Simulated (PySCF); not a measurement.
Members of one series of related molecules.

All values: PBE0/pcSseg-1 (PySCF) at GFN2-xTB geometries, gas phase, one conformer each.

Problem. Rank by dipole moment, lowest first.
A. `[CH3:1][C@@H:2]([C:3]#[N:4])[CH2:5][SiH2:6][SiH2:7][SiH2:8][F:9]` with C1–C2–C5–Si6 173°, C2–C5–Si6–Si7 173°, C5–Si6–Si7–Si8 -170°, Si6–Si7–Si8–F9 -30°
B. `[CH3:1][CH:2]([CH3:3])[CH2:4][SiH2:5][SiH2:6][SiH2:7][F:8]` with C1–C2–C4–Si5 70°, C2–C4–Si5–Si6 179°, C4–Si5–Si6–Si7 53°, Si5–Si6–Si7–F8 -22°
C. `[CH3:1][C@@H:2]([OH:3])[CH2:4][SiH2:5][SiH2:6][SiH2:7][F:8]` with C1–C2–O3–H -52°, C1–C2–C4–Si5 -166°, C2–C4–Si5–Si6 62°, C4–Si5–Si6–Si7 11°, Si5–Si6–Si7–F8 135°

Solution. B (0.98 D), A (4.45 D), C (4.69 D).

Problem. Rank by HOMO–LUMO gap, highest first.
A. `C[C@H](S)C[SiH2][SiH2][SiH2]F`
B. `[SiH2]([SiH2]CC(C)C)[SiH2]F`
C. `C[C@@H](O)C[SiH2][SiH2][SiH2]F`
D. `C[C@@H](C#N)C[SiH2][SiH2][SiH2]F`

Solution. C (7.72 eV), D (7.37 eV), B (7.10 eV), A (5.80 eV).

All values together:

```json
{"SMILES": "C[C@H](S)C[SiH2][SiH2][SiH2]F", "formula": "C3H13FSSi3", "μ (D)": "0.88", "HOMO (eV)": "-6.90", "LUMO (eV)": "-1.10", "lowest IAO charge (e)": "-0.556 (F)", "highest IAO charge (e)": "+0.817 (Si)", "lowest Hirshfeld charge (e)": "-0.207 (F)", "highest Hirshfeld charge (e)": "+0.341 (Si)"}
{"SMILES": "CC(C)C[SiH2][SiH2][SiH2]F", "formula": "C4H15FSi3", "μ (D)": "0.98", "HOMO (eV)": "-8.16", "LUMO (eV)": "-1.05", "lowest IAO charge (e)": "-0.555 (F)", "highest IAO charge (e)": "+0.823 (Si)", "lowest Hirshfeld charge (e)": "-0.213 (F)", "highest Hirshfeld charge (e)": "+0.342 (Si)"}
{"SMILES": "C[C@@H](O)C[SiH2][SiH2][SiH2]F", "formula": "C3H13FOSi3", "μ (D)": "4.69", "HOMO (eV)": "-8.02", "LUMO (eV)": "-0.31", "lowest IAO charge (e)": "-0.558 (F)", "highest IAO charge (e)": "+0.821 (Si)", "lowest Hirshfeld charge (e)": "-0.229 (F)", "highest Hirshfeld charge (e)": "+0.305 (Si)"}
{"SMILES": "C[C@@H](C#N)C[SiH2][SiH2][SiH2]F", "formula": "C4H12FNSi3", "μ (D)": "4.45", "HOMO (eV)": "-8.41", "LUMO (eV)": "-1.04", "lowest IAO charge (e)": "-0.552 (F)", "highest IAO charge (e)": "+0.831 (Si)", "lowest Hirshfeld charge (e)": "-0.229 (N)", "highest Hirshfeld charge (e)": "+0.343 (Si)"}
```

Conformers: `[CH3:1][C@H:2]([SH:3])[CH2:4][SiH2:5][SiH2:6][SiH2:7][F:8]` with C1–C2–S3–H -65°, C1–C2–C4–Si5 175°, C2–C4–Si5–Si6 47°, C4–Si5–Si6–Si7 42°, Si5–Si6–Si7–F8 -32°; `[CH3:1][CH:2]([CH3:3])[CH2:4][SiH2:5][SiH2:6][SiH2:7][F:8]` with C1–C2–C4–Si5 70°, C2–C4–Si5–Si6 179°, C4–Si5–Si6–Si7 53°, Si5–Si6–Si7–F8 -22°; `[CH3:1][C@@H:2]([OH:3])[CH2:4][SiH2:5][SiH2:6][SiH2:7][F:8]` with C1–C2–O3–H -52°, C1–C2–C4–Si5 -166°, C2–C4–Si5–Si6 62°, C4–Si5–Si6–Si7 11°, Si5–Si6–Si7–F8 135°; `[CH3:1][C@@H:2]([C:3]#[N:4])[CH2:5][SiH2:6][SiH2:7][SiH2:8][F:9]` with C1–C2–C5–Si6 173°, C2–C5–Si6–Si7 173°, C5–Si6–Si7–Si8 -170°, Si6–Si7–Si8–F9 -30°.

Timing: 4 timed runs behind this (PBE0/pcSseg-1 NMR shielding; inputs of 21 to 23 atoms) took 3.6 to 4.4 min of wall time each, on one thread of Intel Xeon at 2.5 GHz. The hosts were shared with other jobs.
